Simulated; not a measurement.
Results of a calculation; reference values are marked as such.
Species: the potassium ion K+. Configuration: [Ne] 3s2 3p5.5 3d0.5 (fractional occupations, a model configuration).

Level of theory: scalar-relativistic Kohn-Sham, RPBE, spin-polarised, spherical densities, finite nucleus; open shells are filled with parallel spins first; Fermi nuclear charge, rms radius 3.4349 fm (a radial shooting solver on a logarithmic mesh with Libxc functionals).

Energy parts (hartree):
| part | energy |
|---|---|
| total | -601.70309 |
| kinetic | 605.32896 |
| electron-nucleus | -1426.37553 |
| Hartree | 252.64542 |
| exchange-correlation | -33.30194 |

Orbitals (lengths in bohr, moments of r in powers of bohr; r(90%) holds 90 % of the orbital's charge):
| orbital | occ. | eigenvalue (hartree) | <r^4> | <r> | r(90%) | <r^2> |
|---|---|---|---|---|---|---|
| 1s up | 1 | -129.8145 | 0.0002012 | 0.08103 | 0.145 | 0.008832 |
| 1s down | 1 | -129.8105 | 0.0002012 | 0.08102 | 0.145 | 0.008832 |
| 2s up | 1 | -13.32301 | 0.05637 | 0.3872 | 0.604 | 0.1778 |
| 2s down | 1 | -13.31825 | 0.05627 | 0.3871 | 0.603 | 0.1777 |
| 2p up | 3 | -10.62467 | 0.04858 | 0.3502 | 0.579 | 0.1521 |
| 2p down | 3 | -10.61831 | 0.04848 | 0.3502 | 0.578 | 0.1520 |
| 3s up | 1 | -1.60993 | 5.471 | 1.257 | 1.89 | 1.826 |
| 3s down | 1 | -1.57843 | 5.508 | 1.258 | 1.89 | 1.829 |
| 3p up | 3 | -0.99392 | 9.747 | 1.405 | 2.18 | 2.332 |
| 3p down | 2.5 | -0.96313 | 9.958 | 1.409 | 2.19 | 2.349 |
| 3d up | 0.5 | -0.18964 | 265.2 | 2.751 | 4.96 | 10.17 |

The highest occupied level is 3d up at -5.160 eV. The electron density at the nucleus is 5218 e/bohr^3 (large components only). Summed over all electrons, <r^2> = 22.89 bohr^2, which gives a Langevin (diamagnetic) susceptibility term of -18.1 x 10^-6 cm^3/mol.

Time and hardware: the calculation behind this needed 0.19 s of wall time on one thread (processor not recorded).
